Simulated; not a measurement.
Reactions of BBrCl2 (`ClB(Cl)Br`).

Isolated molecules relaxed with PBE0-D4/def2-TZVP; ΔE leaves out vibrations. CBS: MP2 limit from def2 TZ/QZ plus the TZ coupled-cluster correction, frozen cores. This one scheme is used for every species, atoms too. Open shells (•) are unrestricted, without spin–orbit coupling. Spin–orbit coupling would lower the free atoms: clearly for Br. Elements past krypton have def2 core potentials. Bonds to Br, In, Sn are less sure, by a few kJ/mol each and by 10 to 20 or more in all where they break to atoms, as the def2 sets lack core-valence functions. Scalar relativity is left out up to krypton. Each species was taken in one conformer, which may not be the lowest.

Q: Order these by ΔE at CCSD(T)/CBS, lowest first. (Estimate.)
A. `ClB(Cl)Br` + `CCCCOC` → `CCB(Cl)Br` + `COCCCl`
B. `ClB(Cl)Br` + `[InH2][B]1CN1` → `ClB(Cl)B1CN1` + `[Br][InH2]`
C. `ClB(Cl)Br` + H₂S → `SB(Cl)Cl` + HBr
D. `ClB(Cl)Br` → `Cl[B]Cl`• + Br•
E. `ClB(Cl)Br` + H₂ → `ClBBr` + HCl
F. `ClB(Cl)Br` + H–F → `FB(Cl)Br` + HCl
G. `ClB(Cl)Br` + `N[SiH2]CCF` → `NB(Cl)Br` + `FCC[SiH2]Cl`
H. `ClB(Cl)Br` + `[F][SnH2][C](F)(F)F` → `FC(F)(F)B(Cl)Cl` + `[F][SnH2][Br]`

A: G (-104.5 kJ/mol), B (-75.7 kJ/mol), H (-66.6 kJ/mol), F (-52.1 kJ/mol), C (-2.9 kJ/mol), E (+52.4 kJ/mol), A (+89.1 kJ/mol), D (+446.1 kJ/mol).

Largest T1 diagnostic: 0.015, for `Cl[B]Cl`•.

Wall times of runs on species here: PBE0-D4/def2-TZVP vibrational analysis (18 runs), 0.15 s to 2.9 min each. They ran on 2 to 4 threads of various AMD EPYC, Arm Neoverse and Intel Xeon processors (where recorded), plus one NVIDIA H100 GPU for one of the runs. Some shared hosts and GPUs; development build.
